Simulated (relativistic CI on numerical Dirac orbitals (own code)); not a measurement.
**Slater and spin-orbit integrals, Fr59+**

Computed by Dirac-Coulomb-Breit CI, orbitals from a KLI potential per configuration, QED by a radiative potential, unscaled Slater integrals (own radial code, finite nucleus).

Slater integrals F^k, G^k are unscaled and averaged over j, outside the closed core [Ne]; ζ comes from projecting the Hamiltonian with its Breit term on Σ l·s of the shell.

- 3s2.3p6.3d9.4s: ζ(3d) = 466410, G^2(3d,4s) = 78116 cm⁻¹; <r>(3d) = 0.1426, <r^2>(3d) = 0.02362, <r>(4s) = 0.306, <r^2>(4s) = 0.1056 (bohr units).
- 3s2.3p6.3d9.4p: ζ(3d) = 466470, F^2(3d,4p) = 236180, G^1(3d,4p) = 75591, G^3(3d,4p) = 77160, ζ(4p) = 1.3122e+06 cm⁻¹; <r>(3d) = 0.1426, <r^2>(3d) = 0.02362, <r>(4p) = 0.3147, <r^2>(4p) = 0.1126 (bohr units).
- 3s2.3p6.3d9.4d: ζ(3d) = 466320, F^2(3d,4d) = 253710, F^4(3d,4d) = 130530, G^0(3d,4d) = 78787, G^2(3d,4d) = 102680, G^4(3d,4d) = 81770, ζ(4d) = 164840 cm⁻¹; <r>(3d) = 0.1427, <r^2>(3d) = 0.02363, <r>(4d) = 0.3096, <r^2>(4d) = 0.1098 (bohr units).

Averages of the first 10 configurations, taken without configuration mixing, which lowers the lowest level and can move excited configurations by several eV; other configurations of the list can lie among them:

```json
{"Configuration": "3s2.3p6.3d10", "Parity": "even", "States": "1", "Average energy above the lowest level (eV)": "0.3"}
{"Configuration": "3s2.3p6.3d9.4s", "Parity": "even", "States": "20", "Average energy above the lowest level (eV)": "2422.0"}
{"Configuration": "3s2.3p6.3d9.4p", "Parity": "odd", "States": "60", "Average energy above the lowest level (eV)": "2715.1"}
{"Configuration": "3s2.3p6.3d9.4d", "Parity": "even", "States": "100", "Average energy above the lowest level (eV)": "3017.7"}
{"Configuration": "3s2.3p5.3d10.4s", "Parity": "odd", "States": "12", "Average energy above the lowest level (eV)": "3223.6"}
{"Configuration": "3s2.3p6.3d9.4f", "Parity": "odd", "States": "140", "Average energy above the lowest level (eV)": "3245.5"}
{"Configuration": "3s2.3p5.3d10.4p", "Parity": "even", "States": "36", "Average energy above the lowest level (eV)": "3517.0"}
{"Configuration": "3s2.3p6.3d8.4s2", "Parity": "even", "States": "45", "Average energy above the lowest level (eV)": "4890.0"}
{"Configuration": "3s2.3p5.3d10.4d", "Parity": "odd", "States": "60", "Average energy above the lowest level (eV)": "3818.7"}
{"Configuration": "3s2.3p6.3d8.4s.4p", "Parity": "odd", "States": "540", "Average energy above the lowest level (eV)": "5175.0"}
```

Time and hardware: the calculation behind this took 0.98 s of wall time on one thread (processor not recorded).
